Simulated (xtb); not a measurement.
The xtb input:
```
$ xtb mol.xyz --gfn 2 --uhf 1 --opt vtight --json

# file mol.xyz
5

C     -0.12925348     0.02746349     0.04015517
Si     1.78196435     0.04766088     0.04606674
H     -0.56524966    -0.54724451    -0.71807121
H     -0.51067005     1.01971866    -0.09923456
H     -0.59239850    -0.38936402     0.94960327
```

Question: What does this run give for the total energy at the end of the optimisation, dipole moment?

Answer: 
| Property | Result |
|---|---|
| total energy at the end of the optimisation | -5.2811 Eh |
| dipole moment | 0.21 D |
